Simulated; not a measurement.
**Molecular dynamics of CH$_{7}$Al$_{2}$ClFNSi**

Input:

```yaml
crystal:
  periodic: [false, false, false]
  atoms:
    - { symbol: C, position_ang: [0.537459, -1.727855, -1.221782] }
    - { symbol: Si, position_ang: [-0.374652, -0.29083, -0.386867] }
    - { symbol: "N", position_ang: [0.084633, -0.325604, 1.32155] }
    - { symbol: Al, position_ang: [-0.536637, 0.69937, 2.599831] }
    - { symbol: Al, position_ang: [0.253707, 1.745505, -1.417295] }
    - { symbol: F, position_ang: [0.531627, 2.0161, -2.998692] }
    - { symbol: Cl, position_ang: [0.59963, 3.469698, -0.182942] }
    - { symbol: H, position_ang: [1.11092, -2.307516, -0.459731] }
    - { symbol: H, position_ang: [-0.113457, -2.465269, -1.728968] }
    - { symbol: H, position_ang: [1.298867, -1.396134, -1.934252] }
    - { symbol: H, position_ang: [-1.875627, -0.433332, -0.449799] }
    - { symbol: H, position_ang: [0.94163, -0.894184, 1.442577] }
    - { symbol: H, position_ang: [-1.762945, 1.521477, 2.215279] }
    - { symbol: H, position_ang: [0.162854, 0.809601, 3.920798] }
basis:
  gaussian: { orbitals: STO-3G }
hamiltonian:
  xc: b3lyp
  dispersion: d4
md:
  timestep: 0.5
  n_steps: 100
  ensemble: nvt_nose_hoover
  temperature: 200.0
  initial_velocities: maxwell_boltzmann
  seed: 784712
  nose_hoover: { tau: 50.0, chain_length: 3 }
scf:
  lower_state_search: "off"
```

Run as:

```bash
$ dft run input.yaml --threads 1 --pin off --max-ram 2048MiB --backend cpu --events-out ev --progress --plain --runs-dir out
```

It goes on from the last frame of an earlier run, with new velocities.

Output, in part (step lines, the closing report, with atoms numbered from 0):

```
md step     0: t =     0.00 fs  T =   200.0 K  F+E_penalty+E_count = -38499.58746775 eV  E_kin = 0.310224 eV  conserved = -38499.27724376 eV  (14 SCF iters)
[... lines left out ...]
Total energy: -38499.52956997 eV, -1414.8316157778 hartree
Atom 0 at     0.512256    -1.770893    -1.210071 Å, force    -0.077488     1.311334    -0.374191 eV/Å
Atom 1 at    -0.237434    -0.194209    -0.440012 Å, force    -1.424212    -1.194431    -0.070518 eV/Å
Atom 2 at     0.037124    -0.259124     1.304935 Å, force    -0.175330    -0.649300    -0.333171 eV/Å
Atom 3 at    -0.582882     0.665570     2.643727 Å, force     0.299726     0.113848    -0.356852 eV/Å
Atom 4 at     0.303330     1.767583    -1.378787 Å, force     0.281693     0.029767    -0.730309 eV/Å
Atom 5 at     0.430342     1.940848    -2.990158 Å, force     0.039391     0.243419     0.080259 eV/Å
Atom 6 at     0.589178     3.445463    -0.201382 Å, force     0.124530     0.550783     0.210231 eV/Å
Atom 7 at     1.592098    -1.866796    -0.989103 Å, force    -0.405415    -0.209108    -0.276094 eV/Å
Atom 8 at    -0.043680    -2.625289    -0.826631 Å, force     0.112329    -0.422074     0.112900 eV/Å
Atom 9 at     0.327395    -1.710788    -2.305894 Å, force     0.452670    -0.303755     0.520839 eV/Å
Atom 10 at    -1.692025    -0.363387    -0.843458 Å, force     1.025001     0.144694     0.681939 eV/Å
Atom 11 at     0.433901    -1.204540     1.528109 Å, force    -0.003002     0.318664     0.143718 eV/Å
Atom 12 at    -1.327550     1.904780     2.305718 Å, force    -0.218794     0.187645    -0.006492 eV/Å
Atom 13 at    -0.204448     0.182022     3.991161 Å, force    -0.031097    -0.121485     0.397739 eV/Å
Dipole moment:    -0.048917    -0.574450    -0.240259 e Å
```

The steps, from the saved trajectory:

```csv
time (fs),T (K),potential energy less start (eV),conserved less start (meV/atom)
0.0,200,0.000,0.00
1.5,223,-0.036,-0.03
3.0,210,-0.016,-0.01
4.5,185,0.023,0.01
6.0,166,0.053,0.01
7.5,155,0.070,0.02
9.0,162,0.058,0.01
10.5,174,0.041,-0.01
12.0,171,0.046,0.01
13.5,176,0.038,0.01
15.0,190,0.016,-0.02
16.5,184,0.027,0.00
18.0,180,0.034,0.03
19.5,204,-0.003,-0.01
21.0,216,-0.021,-0.03
22.5,198,0.008,0.01
24.0,180,0.036,0.01
25.5,167,0.056,0.01
27.0,162,0.066,0.02
28.5,171,0.052,0.00
30.0,180,0.039,0.00
31.5,188,0.028,0.02
33.0,208,-0.002,-0.01
34.5,210,-0.005,-0.02
36.0,183,0.039,0.01
37.5,167,0.065,0.03
39.0,176,0.052,0.00
40.5,180,0.046,-0.02
42.0,166,0.069,0.00
43.5,152,0.093,0.01
45.0,153,0.094,0.01
46.5,162,0.080,0.00
48.0,173,0.065,0.00
49.5,179,0.059,0.00
```

The run went to its last step. The conserved energy stayed within 0.032 meV per atom of its start (net change 0.0079 meV per atom), so the integration is sound. The mean temperature of the second half is 12 % below the set value. A run of 0.05 ps of so small a system gives no equilibrium averages. Limits of this set-up: minimal basis.

The same pairs are bonded in the first frame and the last. Pairs count as bonded within 1.25 times the sum of covalent radii (0.12 Å more for H–H).

Last frame:

```xyz
14
Properties=species:S:1:pos:R:3
C 0.512 -1.771 -1.210
Si -0.237 -0.194 -0.440
N 0.037 -0.259 1.305
Al -0.583 0.666 2.644
Al 0.303 1.768 -1.379
F 0.430 1.941 -2.990
Cl 0.589 3.446 -0.201
H 1.592 -1.867 -0.989
H -0.044 -2.625 -0.827
H 0.327 -1.711 -2.306
H -1.692 -0.363 -0.844
H 0.434 -1.204 1.528
H -1.328 1.905 2.306
H -0.204 0.182 3.991
```

Run time: 6 min on 1 thread of Arm Neoverse V1 (shared host), peak memory 0.13 GiB.
